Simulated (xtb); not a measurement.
Species: C₅H₁₀, SMILES `CCC1CC1` (charge 0, multiplicity 1).

Q: Give a relaxed geometry from GFN2-xTB (xtb 6.7.1).

A: This is not unique; one that fits is the end point of this relaxation (other conformers can exist; outside a Z-matrix the atoms follow the SMILES, hydrogens last).
Z-matrix (Å, degrees):
```
C
H 1 1.0840
C 1 1.4983 2 116.74
H 3 1.0795 1 118.75 2 1.36
H 3 1.0797 4 113.57 1 -145.45
C 1 1.4986 2 116.68 3 -68.11
H 6 1.0794 1 118.86 2 -1.19
H 6 1.0797 7 113.61 3 -144.89
C 1 1.5104 2 113.41 6 -145.48
H 9 1.0920 1 109.34 2 -178.82
H 9 1.0936 10 107.75 1 -118.83
C 9 1.5259 10 109.45 11 -118.88
H 12 1.0876 9 110.69 10 58.56
H 12 1.0877 13 108.59 9 121.23
H 12 1.0880 13 108.43 14 117.45
```
